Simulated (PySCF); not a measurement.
## Ionisation energy along the 6-electron series

Calculated with PySCF 2.14 and a two-component X2C-1e Hamiltonian (Gaussian nucleus, no Breit or QED terms), each ion in its own even-tempered basis scaled to its charge; GMP2 freezes nothing and drops the highest virtual spinors. Values in eV. NIST values: (m) measured, (s) semi-empirical, (t) theoretical.

```json
{"ion": "Es(93+)", "configuration": "[He] 2s2 2p2", "GHF (spin-free)": "33196.2", "GMP2 (spin-free)": "33196.8", "GHF (screened spin-orbit)": "37520.6", "GMP2 (screened spin-orbit)": "37522.9", "NIST": "37400 ± 400 (t)"}
{"ion": "Md(95+)", "configuration": "[He] 2s2 2p2", "GHF (spin-free)": "34717.7", "GMP2 (spin-free)": "34718.5", "GHF (screened spin-orbit)": "39540.0", "GMP2 (screened spin-orbit)": "39542.2", "NIST": "39500 ± 400 (t)"}
```

Q: Fill in the row of Fm(94+).

A: configuration: [He] 2s2 2p2; GHF (spin-free): 33951.7; GMP2 (spin-free): 33952.4; GHF (screened spin-orbit): 38518.4; GMP2 (screened spin-orbit): 38520.7; NIST: 38400 ± 400 (t).
